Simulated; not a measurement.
One geometry of V(NH2)2(NMe2)2 (C₄H₁₆N₄V), several levels of theory.

```yaml
crystal:
  periodic: [false, false, false]
  atoms:
    - {symbol: V, position_ang: [0.567609, 0.001512, 0.518241]}
    - {symbol: N, position_ang: [0.379593, -0.017677, 2.369745]}
    - {symbol: H, position_ang: [-0.510563, 0.175658, 2.847039]}
    - {symbol: H, position_ang: [0.963592, -0.600834, 2.982964]}
    - {symbol: N, position_ang: [2.397142, 0.015540, 0.174979]}
    - {symbol: H, position_ang: [2.793031, -0.197556, -0.749932]}
    - {symbol: H, position_ang: [3.061493, 0.605856, 0.691935]}
    - {symbol: N, position_ang: [-0.342059, 1.499141, -0.116085]}
    - {symbol: C, position_ang: [-0.420058, 2.729030, 0.645445]}
    - {symbol: C, position_ang: [-0.678434, 1.664038, -1.514762]}
    - {symbol: H, position_ang: [0.248821, 3.527954, 0.236493]}
    - {symbol: H, position_ang: [-0.127236, 2.544827, 1.698220]}
    - {symbol: H, position_ang: [-1.457072, 3.147872, 0.639258]}
    - {symbol: H, position_ang: [-0.570525, 0.701736, -2.054616]}
    - {symbol: H, position_ang: [-1.732042, 2.015457, -1.647516]}
    - {symbol: H, position_ang: [-0.023600, 2.416163, -2.022299]}
    - {symbol: N, position_ang: [-0.142515, -1.495932, -0.334195]}
    - {symbol: C, position_ang: [-1.559885, -1.653480, -0.583649]}
    - {symbol: C, position_ang: [0.601308, -2.735289, -0.430496]}
    - {symbol: H, position_ang: [-1.756810, -2.029952, -1.618214]}
    - {symbol: H, position_ang: [-2.083102, -0.683261, -0.468541]}
    - {symbol: H, position_ang: [-2.035707, -2.383636, 0.118245]}
    - {symbol: H, position_ang: [1.671838, -2.555567, -0.207030]}
    - {symbol: H, position_ang: [0.226730, -3.514721, 0.280109]}
    - {symbol: H, position_ang: [0.528461, -3.176879, -1.455336]}
basis:
  gaussian: {orbitals: def2-TZVP, initial_orbitals: start.molden}
magnetization: {spin_polarized: true, initial_magnetization: 1}
hamiltonian: {xc: pbe, dispersion: d4}
scf: {omitted_lower_state_checks: [starts]}
output: {orbitals: {seedname: orbitals}}
```

The file start.molden holds the orbitals of an earlier run on this structure, at another level or in another basis.

```sh
$ dft run in.yaml --threads 6 --pin off --events-out ev --progress --plain --max-ram 7833MiB
```

Output, abridged:

```
Functional definition: PBE
2478 factors; their error is unknown
mean field evaluation 1: about -36043.7843 eV, gradient 1.0e1 eV
mean field evaluation 2: about -36044.0985 eV, gradient 3.5e-1 eV
mean field evaluation 4: about -36044.0404 eV, gradient 5.0e-3 eV
mean field evaluation 8: about -36044.0404 eV, gradient 1.8e-5 eV
mean field -36044.04038282 eV, -1324.5940525406 hartree, gradient 1.8e-5 eV, S^2 0.763303; 0 other end points of the search recorded, 0 dependent functions left out
reference -36044.04044690 eV, -1324.5940548956 hartree; 46, 45 occupied and 343, 344 virtual orbitals, 2478 factors
Total energy: -36044.68379444 eV, -1324.6176974813 hartree
Checks for a lower state left out: starts
```

Run time 13 s (6 threads of Intel Xeon on a shared host), peak host memory 1 GiB.

The first input with `hamiltonian: {xc: {name: B97M-V}}` (abridged; 31 s):

```
Functional definition: B97M-V
mean field -36055.73118457 eV, -1325.0236815807 hartree, gradient 1.5e-5 eV, S^2 0.780600
Total energy: -36055.73127326 eV, -1325.0236848398 hartree
Checks for a lower state left out: starts
```

First input, but with `gaussian: {orbitals: def2-SVP, initial_orbitals: start.molden}`, `correlation: {method: mp2}` and without the key `hamiltonian` (abridged; 11 s):

```
Functional definition: HF
mean field -35947.43965914 eV, -1321.0440414236 hartree, gradient 2.9e-6 eV, S^2 0.815668
13 core orbitals not correlated: weight in the atoms' cores, before any rotation towards them, 1.000 or more for the frozen orbitals, at most 0.000 for the correlated occupied ones
second order -44.54505218 eV of doubles, -0.00000000 eV of singles
Total energy: -35991.98471132 eV, -1322.6810418976 hartree
Checks for a lower state left out: starts
```

The first input with `gaussian: {orbitals: def2-SVP, initial_orbitals: start.molden}` (abridged; 7 s):

```
Functional definition: PBE
mean field -36028.95207858 eV, -1324.0395675871 hartree, gradient 2.6e-5 eV, S^2 0.763928
Total energy: -36029.59548788 eV, -1324.0632124426 hartree
Checks for a lower state left out: starts
```

Geometry: PBE-D4/def2-SVP.

Correlated methods freeze 13 core orbitals; core or outer-core shells of V are correlated, in sets that lack core-valence functions.
